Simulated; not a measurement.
Method: CAM-B3LYP/cc-pVTZ // PBE0-D3(BJ)/def2-TZVP run with an electronic-structure code.

Input:
```yaml
crystal:
  periodic: [false, false, false]
  atoms:
    - { symbol: C, position_ang: [-0.924182, -0.352037, -0.122888] }
    - { symbol: C, position_ang: [0.157599, 0.514347, 0.118508] }
    - { symbol: N, position_ang: [1.373214, 0.153365, 0.103548] }
    - { symbol: H, position_ang: [-1.927139, 0.054439, -0.087403] }
    - { symbol: H, position_ang: [-0.768903, -1.401538, -0.340004] }
    - { symbol: H, position_ang: [-0.016229, 1.574861, 0.336937] }
    - { symbol: H, position_ang: [2.105639, -0.543437, -0.008699] }
basis:
  gaussian: { orbitals: cc-pVTZ }
hamiltonian:
  xc: cam_b3lyp
total_charge: 1
magnetization:
  spin_polarized: true
  initial_magnetization: 2
```

Output:

```
WARN dft: RAYON_NUM_THREADS=2 ignored (pool sized by the plan → 2); use --threads N
Functional definition: CAM-B3LYP
743 factors; their error is unknown
198 factors; integrals over basis functions are off by at most 1.2e-5 eV
mean field evaluation 1: about -3611.6273 eV, gradient 3.6e1 eV
mean field evaluation 2: about -3614.2366 eV, gradient 2.6e1 eV
mean field evaluation 4: about -3617.1114 eV, gradient 2.4e0 eV
mean field evaluation 8: about -3617.1437 eV, gradient 7.2e-2 eV
mean field evaluation 16: about -3617.1375 eV, gradient 1.2e-4 eV
mean field -3617.13745695 eV, -132.9273497591 hartree, gradient 4.8e-5 eV, S^2 2.030314; 0 other end points of the search recorded, 0 dependent functions left out
reference -3617.13755086 eV, -132.9273532103 hartree; 12, 10 occupied and 134, 136 virtual orbitals, 743 factors
Total energy: -3617.13755086 eV, -132.9273532103 hartree
```
